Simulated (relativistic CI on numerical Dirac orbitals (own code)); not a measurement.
## One change at a time: Ds⁹⁺

Base calculation: Dirac-Coulomb-Breit CI, KLI orbitals optimised for each configuration, model QED (radiative potential, 1s self-energy scaled to tabulated hydrogen-like ionisation energies), unscaled Slater integrals.

Configurations in the expansion (outside the closed core [Xe] 4f14 5d10 6s2): 5f¹⁴6p⁶6d, 5f¹⁴6p⁶7s, 5f¹⁴6p⁶6f, 5f¹⁴6p⁶7p, 5f¹⁴6p⁵6d², 5f¹⁴6p⁶6g, 5f¹⁴6p⁶7d, 5f¹⁴6p⁶8s, 5f¹³6p⁶6d², 5f¹⁴6p⁶5g, 5f¹⁴6p⁶8p, 5f¹⁴6p⁵6d7s. Double excitations out of closed p, d and f shells are left out; levels of such configurations are missing from the list, as are those of other unlisted configurations, and high levels can miss mixing partners.

The lowest level and the first level of each name with at least 55 % of one term (blank where a level has no safe partner in the second run):

| Level | Base (cm⁻¹) | Shift (cm⁻¹) |
| --- | --- | --- |
| 5f¹⁴6p⁶6d ²D3/2 | 0 | 0 |
| 5f¹⁴6p⁶6d ²D5/2 | 31837 | -127 |
| 5f¹⁴6p⁶7s ²S1/2 | 129594 | -163 |
| 5f¹⁴6p⁶7p ²P°1/2 | 228337 | +11 |
| 5f¹⁴6p⁶7p ²P°3/2 | 320617 | +260 |
| 5f¹⁴6p⁵6d² ⁴D°1/2 | 352132 | +67 |
| 5f¹⁴6p⁵6d² ⁴G°9/2 | 389010 | +186 |
| 5f¹⁴6p⁵6d² ⁴G°11/2 | 398137 | +194 |
| 5f¹⁴6p⁵6d² ²H°11/2 | 424279 | +288 |
| 5f¹⁴6p⁵6d² ²P°1/2 | 440646 | +300 |
| 5f¹⁴6p⁶7d ²D3/2 | 462743 | +611 |
| 5f¹⁴6p⁵6d² ²P°3/2 | 468601 | +223 |
| 5f¹⁴6p⁶7d ²D5/2 | 475608 | +630 |
| 5f¹⁴6p⁵6d7s ⁴P°1/2 | 482158 | +848 |

At this charge transitions that keep the count of f electrons are usually good to a few per cent. Terms inside the open d or f shell come out 10 to 20 % too wide with unscaled integrals. Levels and lines within the n = 5 or 6 shells can be off by up to 10 % or somewhat more, and those that change n by about 2 %, since core polarisation is missing. Levels that differ in their count of f electrons can be misplaced by several ten thousand cm⁻¹, since the correlation energy of f electrons is missing or only estimated; rates across such gaps can be off by orders of magnitude.

**Question.** One thing was changed in a second run, which moved the levels as shown. Which?
A. valence Slater integrals scaled by 0.9
B. one mean potential for all configurations
C. non-relativistic limit
D. Breit term removed
E. configuration mixing switched off
F. QED terms removed

**Answer.** B. One mean potential for all configurations. One potential for all configurations removes the relaxation of the orbitals, which moves whole configurations and changes the integrals a little.

LS names give the leading component of a level, which can be under half, so a name can repeat, a term be missing and a line seem to break the LS rules.

Of two timed runs behind this, the shorter took 0.88 s of wall time and the longer 2.8 s, on one thread of Intel Xeon Platinum 8259CL (Skylake/Cascade Lake). The hosts were shared with other jobs.
